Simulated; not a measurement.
Consider the ligand exchange at a B–C bond: `BC1[SiH2][SiH2]1` + `[OH][GeH3]` → `B[O][GeH3]` + `C1[SiH2][SiH2]1`.

Calculated with an electronic-structure code (gas phase, PBE0-D4/def2-TZVP geometries, no zero-point term in ΔE). CBS: MP2 limit from def2 TZ/QZ plus the TZ coupled-cluster correction, frozen cores. DFT in def2-TZVPP. B3LYP here is the variant with VWN-RPA as its local correlation; programs differ in this. For Ge outer-core shells are correlated without core-valence functions, which leaves a few kJ/mol of doubt a bond. Scalar relativity is left out up to krypton.

`BC1[SiH2][SiH2]1`:

Z-matrix (Å, degrees):
```
C
Si 1 1.878
Si 1 1.972 2 71.0
B 1 1.509 2 120.7 3 -84.6
H 1 1.089 2 119.6 3 106.3
H 2 1.480 1 115.6 3 -107.7
H 2 1.478 1 117.1 3 113.4
H 3 1.479 1 116.4 2 -115.9
H 3 1.481 1 111.8 2 112.6
H 4 1.198 1 121.1 2 -175.2
H 4 1.203 1 120.1 2 7.5
```

`[OH][GeH3]`:

Z-matrix (Å, degrees):
```
Ge
O 1 1.783
H 1 1.531 2 104.3
H 1 1.541 2 109.9 3 119.6
H 1 1.541 2 109.9 3 -119.6
H 2 0.959 1 112.7 3 180.0
```

`B[O][GeH3]`:

Cartesian coordinates in Å:
```
B 1.182 0.204 -1.019
O 0.088 -0.496 -0.687
Ge -0.953 -0.222 0.753
H 1.565 1.120 -0.331
H 1.767 -0.110 -2.020
H -0.927 -1.532 1.547
H -2.353 0.081 0.208
H -0.370 0.955 1.549
```

`C1[SiH2][SiH2]1`:

Z-matrix (Å, degrees):
```
C
Si 1 1.897
Si 1 1.897 2 72.6
H 1 1.088 2 117.1 3 112.0
H 1 1.088 2 117.1 3 -112.1
H 2 1.482 1 116.2 3 -111.6
H 2 1.482 1 116.2 3 111.6
H 3 1.482 1 116.2 2 111.6
H 3 1.482 1 116.2 2 -111.6
```

(1) Is it downhill or uphill in electronic energy at CCSD(T)/CBS, and by how much? (Estimate.)

(2) What do these levels give: revPBE-D4, r2SCANh-D4, B3LYP, CAM-B3LYP, SCS-MP2/def2-TZVPP, CCSD(T)/def2-TZVPP? (Best estimate.)

Largest T1 diagnostic among the species: 0.014.

Answers

(1) The calculation gave: Downhill: ΔE = -85.7 kJ/mol.

(2) The calculation gave: revPBE-D4 -77.7, r2SCANh-D4 -85.1, B3LYP -98.2, CAM-B3LYP -100.8, SCS-MP2/def2-TZVPP -91.5, CCSD(T)/def2-TZVPP -89.6 kJ/mol.

In def2-TZVPP, CCSD(T) changes the Hartree–Fock value by +21.2 kJ/mol (the triples alone add +3.4 kJ/mol) and MP2 changes it by +26.0 kJ/mol. At CCSD(T), def2-SVP lies −22.3 kJ/mol from the extrapolated value and def2-TZVPP −3.9 kJ/mol.

Wall-clock times of runs on species here (6 to 11 atoms): revPBE-D4/def2-TZVPP single point (4 runs), 0.35 to 3.2 s each; PBE-D4/def2-TZVPP single point (4 runs), 0.4 to 3.9 s each; PBE0-D4/def2-TZVPP single point (4 runs), 0.4 to 4.5 s each; r2SCANh-D4/def2-TZVPP single point (4 runs), 0.7 to 8 s each; CCSD(T)/def2-TZVPP single point (4 runs), 2.5 s to 7.1 min each; PBE0-D4/def2-TZVP vibrational analysis (4 runs), 11 s to 3.1 min each. They ran on 2 to 4 threads of various AMD EPYC, Arm Neoverse and Intel Xeon processors. The hosts were shared, and the program was a development build.
